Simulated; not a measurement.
All-electron atom: Hs XI in [Rn] 5f12 (the NIST ground configuration). All-electron calculation, scalar-relativistic Kohn-Sham, PBEsol, spin-polarised, spherical densities, finite nucleus; open shells are filled with parallel spins first (spin-orbit coupling, left out, can overturn this in heavy ions); Fermi nuclear charge, rms radius 5.97 fm (estimated from 0.836 A^(1/3) + 0.57 fm). Program: a radial shooting solver on a logarithmic mesh with Libxc functionals.

X-ray form factor f0, the Fourier transform of the density (f0(0) = 98):

sin(theta)/lambda (1/angstrom),f0 (electrons)
0.05,97.459
0.1,95.880
0.15,93.383
0.2,90.149
0.25,86.392
0.3,82.329
0.4,74.040
0.5,66.389
0.6,59.836
0.8,49.845
1,42.724
1.25,36.170
1.5,31.123
2,23.287

Cost: the calculation behind this took 0.32 s on one thread (processor not recorded).
